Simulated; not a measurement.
Bk3+, 94 electrons, occupied as [Rn] 5f8.

Method: non-relativistic Kohn-Sham, PBEsol, spin-polarised, spherical densities, point nucleus; open shells are filled with parallel spins first (spin-orbit coupling, left out, can overturn this in heavy ions); relativity is left out, which matters for an element this heavy; computed with a radial shooting solver on a logarithmic mesh with Libxc functionals.

Energy parts (hartree):
part                       energy
total                 -29097.5129
kinetic                29091.5170
electron-nucleus      -68950.9684
Hartree                11230.6812
exchange-correlation    -468.7426

Orbitals (lengths in bohr, moments of r in powers of bohr; r(max) is where P^2 peaks):
| orbital | occ. | eigenvalue (hartree) | <r^4> | <r^2> | r(max) |
|---|---|---|---|---|---|
| 1s up | 1 | -4120.787 | 2.649e-07 | 0.0003245 | 0.01035 |
| 1s down | 1 | -4120.787 | 2.649e-07 | 0.0003245 | 0.01035 |
| 2s up | 1 | -723.2517 | 0.00004109 | 0.004962 | 0.05592 |
| 2s down | 1 | -723.2481 | 0.00004108 | 0.004962 | 0.05592 |
| 2p up | 3 | -701.1144 | 0.00002538 | 0.003637 | 0.04324 |
| 2p down | 3 | -701.1124 | 0.00002538 | 0.003637 | 0.04324 |
| 3s up | 1 | -186.1355 | 0.001300 | 0.02966 | 0.1507 |
| 3s down | 1 | -186.0960 | 0.001300 | 0.02966 | 0.1506 |
| 3p up | 3 | -175.1666 | 0.001121 | 0.02698 | 0.1410 |
| 3p down | 3 | -175.1302 | 0.001121 | 0.02698 | 0.1410 |
| 3d up | 5 | -154.6509 | 0.0007070 | 0.02030 | 0.1096 |
| 3d down | 5 | -154.6236 | 0.0007068 | 0.02030 | 0.1096 |
| 4s up | 1 | -48.90806 | 0.02419 | 0.1309 | 0.3263 |
| 4s down | 1 | -48.89069 | 0.02416 | 0.1308 | 0.3263 |
| 4p up | 3 | -43.74841 | 0.02458 | 0.1306 | 0.3224 |
| 4p down | 3 | -43.73004 | 0.02454 | 0.1305 | 0.3225 |
| 4d up | 5 | -34.09670 | 0.02481 | 0.1278 | 0.3091 |
| 4d down | 5 | -34.07532 | 0.02476 | 0.1277 | 0.3091 |
| 4f up | 7 | -20.64444 | 0.02342 | 0.1164 | 0.2592 |
| 4f down | 7 | -20.61250 | 0.02334 | 0.1163 | 0.2593 |
| 5s up | 1 | -11.47578 | 0.4029 | 0.5376 | 0.6615 |
| 5s down | 1 | -11.34575 | 0.4001 | 0.5355 | 0.6604 |
| 5p up | 3 | -9.40852 | 0.4790 | 0.5810 | 0.6787 |
| 5p down | 3 | -9.27364 | 0.4758 | 0.5787 | 0.6775 |
| 5d up | 5 | -5.75479 | 0.7447 | 0.7063 | 0.7209 |
| 5d down | 5 | -5.61134 | 0.7436 | 0.7044 | 0.7191 |
| 5f up | 7 | -1.50002 | 3.428 | 1.353 | 0.8518 |
| 5f down | 1 | -1.36200 | 3.893 | 1.416 | 0.8502 |
| 6s up | 1 | -2.36664 | 9.754 | 2.619 | 1.405 |
| 6s down | 1 | -2.27949 | 10.39 | 2.698 | 1.419 |
| 6p up | 3 | -1.77259 | 15.27 | 3.238 | 1.530 |
| 6p down | 3 | -1.70361 | 16.50 | 3.360 | 1.550 |

The highest occupied level is 5f down at -37.062 eV. Summed over all electrons, <r^2> = 52.01 bohr^2, which gives a Langevin (diamagnetic) susceptibility term of -41.2 x 10^-6 cm^3/mol.

The calculation behind this took 0.28 s of wall time on one thread (processor not recorded).
